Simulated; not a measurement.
`B[SiH2]CS` + `OB[SiH3]` → `BOB[SiH3]` + `[SiH3]CS`  (cleavage of the B–Si bond)

Computed with an electronic-structure code on PBE0-D4/def2-TZVP structures; ΔE is electronic, products minus reactants. CBS: MP2 limit from def2 TZ/QZ plus the TZ coupled-cluster correction, frozen cores. Functionals use def2-TZVPP. B3LYP here is the variant with VWN-RPA as its local correlation; programs differ in this. HSE06 is defined as in plane-wave codes. One conformer a species, not always the lowest.

`B[SiH2]CS`:

```xyz
11

B    -1.942   -0.589   -0.924
Si    0.010   -0.711   -0.467
C     0.611    0.702    0.631
S     2.369    0.513    0.998
H    -2.655    0.291   -0.538
H    -2.436   -1.431   -1.616
H     0.264   -2.009    0.225
H     0.803   -0.719   -1.731
H     0.428    1.646    0.111
H     0.025    0.698    1.553
H     2.524    1.610    1.759
```

`OB[SiH3]`:

```xyz
8

O     1.009    0.409    1.476
B     0.352    0.710    0.335
Si   -0.587   -0.762   -0.693
H     1.423    1.168    1.895
H     0.337    1.853   -0.050
H    -0.039   -0.834   -2.079
H    -2.038   -0.439   -0.817
H    -0.457   -2.106   -0.066
```

`BOB[SiH3]`:

Cartesian coordinates in Å:
```
B 0.064 1.077 -2.072
O -0.181 0.156 -1.092
B 0.201 0.289 0.215
Si -0.230 -1.163 1.564
H 0.650 2.087 -1.801
H -0.328 0.824 -3.173
H 0.796 1.286 0.533
H 1.039 -1.657 2.173
H -0.964 -2.321 0.987
H -1.047 -0.578 2.665
```

`[SiH3]CS`:

Z-matrix (Å, degrees):
```
Si
C 1 1.878
H 1 1.489 2 110.7
H 1 1.484 2 109.8 3 121.0
H 1 1.488 2 108.8 3 -119.4
S 2 1.813 1 111.4 3 177.0
H 2 1.092 1 112.3 3 52.0
H 2 1.093 1 109.3 3 -67.0
H 6 1.343 2 97.3 1 -50.2
```

```json
{"level": "r2SCANh-D4", "ΔE (kJ/mol)": "-131.1"}
{"level": "HSE06-D4", "ΔE (kJ/mol)": "-124.8"}
{"level": "BHLYP-D4", "ΔE (kJ/mol)": "-143.2"}
{"level": "CAM-B3LYP-D4", "ΔE (kJ/mol)": "-140.7"}
{"level": "ωB97X-V", "ΔE (kJ/mol)": "-132.0"}
{"level": "B3LYP", "ΔE (kJ/mol)": "-136.7"}
{"level": "r2SCANh", "ΔE (kJ/mol)": "-131.2"}
{"level": "MP2/def2-TZVPP", "ΔE (kJ/mol)": "-140.4"}
```

(1) What does CCSD(T)/CBS give? (Best estimate.)

Largest T1 diagnostic among the species: 0.014.

Answers

(1) The program gave: -134.0 kJ/mol. The listed levels differ from it by 2.9, 9.2, -9.2, -6.7, 2.0, -2.7, 2.8, -6.4 kJ/mol.

Leaving LDA and LC-ωPBE aside and taking each functional with its dispersion term where it has one, the values, not all of them listed here, spread over 24.4 kJ/mol, from BHLYP-D4 to revPBE-D4. LDA lies −6.7 kJ/mol from PBE without D4. In def2-TZVPP, CCSD(T) changes the Hartree–Fock value by +17.4 kJ/mol (the triples alone add +1.0 kJ/mol) and MP2 changes it by +11.1 kJ/mol. From BLYP to BHLYP (50 % exact exchange), in def2-TZVPP and without D4, ΔE moves by −11.5 kJ/mol.

CCSD(T)/CBS has its own doubt, a few kJ/mol and more with outer-core shells, so smaller differences from it don't rank the levels.

Wall-clock times of runs on species here (8 to 11 atoms): revPBE-D4/def2-TZVPP single point (4 runs), 1.4 to 3.9 s each; LC-wPBE/def2-TZVPP single point (4 runs), 1.9 to 4.8 s each; BHLYP-D4/def2-TZVPP single point (4 runs), 2.1 to 6 s each; r2SCANh-D4/def2-TZVPP single point (4 runs), 3.5 to 10 s each; PBE0-D4/def2-TZVP relaxation (4 runs), 19 to 63 s each; PBE0-D4/def2-TZVP vibrational analysis (4 runs), 57 s to 3.8 min each. They ran on 2 threads of Arm Neoverse V1. The hosts were shared with other jobs. The program was a development build.
